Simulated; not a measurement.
Isoelectronic series with 10 electrons, each ion in its NIST ground configuration. All-electron calculation, scalar-relativistic Kohn-Sham, r2SCAN, spin-unpolarised, spherical densities, finite nucleus; meta-GGA in the generalised Kohn-Sham scheme; Fermi nuclear charge, rms radius of each element as measured or else 0.836 A^(1/3) + 0.57 fm. Program: a radial shooting solver on a logarithmic mesh with Libxc functionals. Total energies (hartree) and orbital eigenvalues (eV) (* marks an orbital that is empty in some or all of the ions):

\begin{tabular}{lrrrrrr}
ion & configuration & E (hartree) & 3p* & 3s* & 2p & 2s \\ \hline
Ho57+ & [Ne] & -8886.8632 & -5334.039 & -5635.326 & -12651.57 & -13673.00 \\
Er58+ & [Ne] & -9179.8203 & -5523.317 & -5840.162 & -13089.32 & -14164.84 \\
Tm59+ & [Ne] & -9478.4583 & -5716.158 & -6049.376 & -13535.14 & -14667.61 \\
Yb60+ & [Ne] & -9782.7580 & -5912.583 & -6262.985 & -13989.08 & -15181.35 \\
Lu61+ & [Ne] & -10092.8497 & -6112.610 & -6481.078 & -14451.16 & -15706.34 \\
Hf62+ & [Ne] & -10408.8444 & -6316.259 & -6703.737 & -14921.45 & -16242.86 \\
Ta63+ & [Ne] & -10730.7555 & -6523.551 & -6930.997 & -15399.98 & -16790.98 \\
W64+ & [Ne] & -11058.6669 & -6734.505 & -7162.930 & -15886.80 & -17350.95 \\
Re65+ & [Ne] & -11392.6748 & -6949.143 & -7399.612 & -16381.97 & -17923.00 \\
Os66+ & [Ne] & -11732.8187 & -7167.487 & -7641.097 & -16885.52 & -18507.28 \\
Ir67+ & [Ne] & -12079.2665 & -7389.557 & -7887.499 & -17397.50 & -19104.19 \\
Pt68+ & [Ne] & -12432.0268 & -7615.377 & -8138.857 & -17917.98 & -19713.82 \\
Au69+ & [Ne] & -12791.2394 & -7844.969 & -8395.278 & -18446.99 & -20336.52 \\
Hg70+ & [Ne] & -13156.9628 & -8078.357 & -8656.827 & -18984.59 & -20972.48 \\
Tl71+ & [Ne] & -13529.3405 & -8315.564 & -8923.615 & -19530.83 & -21622.07 \\
Pb72+ & [Ne] & -13908.4327 & -8556.615 & -9195.713 & -20085.77 & -22285.51 \\
Bi73+ & [Ne] & -14294.3755 & -8801.534 & -9473.231 & -20649.45 & -22963.15 \\
Po74+ & [Ne] & -14687.2296 & -9050.346 & -9756.242 & -21221.95 & -23655.21 \\
At75+ & [Ne] & -15087.2873 & -9303.076 & -10044.94 & -21803.31 & -24362.36 \\
Rn76+ & [Ne] & -15494.1351 & -9559.754 & -10339.16 & -22393.60 & -25083.95 \\
Fr77+ & [Ne] & -15908.6287 & -9820.401 & -10639.40 & -22992.86 & -25821.70 \\
\end{tabular}

Time and hardware: 21 timed runs behind this needed 0.06 s of wall time each, on one thread (processor not recorded).
